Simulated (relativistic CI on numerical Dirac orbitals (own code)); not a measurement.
Radial Dirac CI calculation of Og²⁺.

Command:

```sh
python run_levels.py task.json out
```

Input:

```
atom Og  Z=118  charge=2  electrons=116
nucleus A=295  rms_radius_fm=6.1352
hamiltonian dirac-coulomb  breit=on  qed=on  c_scale=1
orbitals kli  potential=per-configuration
slater_scale 1
correlation none
mixing on
grid step=0.0125 r_max=107.9
scf mixing=0.7 start=green max_iterations=30 tolerance=1e-10 node_fill=0.05
configurations
  [Rn] 5f14 6d10 7s2 7p4
end
```

Output:

```
SCF 1: [Rn] 5f14 6d10 7s2 7p4
 iter      energy (Ha)   residual   last orbital (Ha)
    1    -54734.691079   3.72e+00     -1.43272
    2    -54795.655966   1.57e+00     -0.75480
    3    -54804.902330   2.94e-01     -0.95590
    4    -54805.188904   4.96e-02     -0.89339
    5    -54805.191982   5.08e-03     -0.89216
    6    -54805.193966   2.78e-04     -0.89307
    7    -54805.194012   3.74e-05     -0.89290
    8    -54805.194020   1.67e-05     -0.89293
    9    -54805.194019   1.02e-06     -0.89292
   10    -54805.194018   4.06e-08     -0.89292
   11    -54805.194018   1.57e-09     -0.89292
   12    -54805.194018   1.22e-10     -0.89292
   13    -54805.194018   5.79e-12     -0.89292
orbital energies (Ha): 6s -8.7786  6p1/2 -7.0454  6p3/2 -4.3327  6d3/2 -2.2247  6d5/2 -1.9708  7s -1.7614  7p1/2 -1.2891  7p3/2 -0.8929
configuration averages (Ha): Dirac-Coulomb, Breit, QED
  7p4                         -54805.194018   98.989053   68.347687
levels: no., configuration, term, J, E (cm-1), weight
   1 7p4                    3P   2                0.0  0.71
   2 7p4                    1S   0            12964.8  0.61
   3 7p4                    3P   1            92426.0  1.00
   4 7p4                    1D   2            98439.3  0.71
   5 7p4                    3P   0           200885.7  0.61
lowest total energy -54638.155969 Ha
end: converged
```

Against the reference input this run has: SCF tolerance 1e-10, iteration limit 30, SCF mixing 0.7. The reference run ends at -54638.155969 Ha with Breit and QED terms. The change (SCF tolerance 1e-10, iteration limit 30, SCF mixing 0.7) leaves the energy and the levels as they were.

With so few configurations and no correlation, terms lie too far apart (by 10 to 50 % or more near neutrality), their order can be wrong, and levels of other configurations are missing.
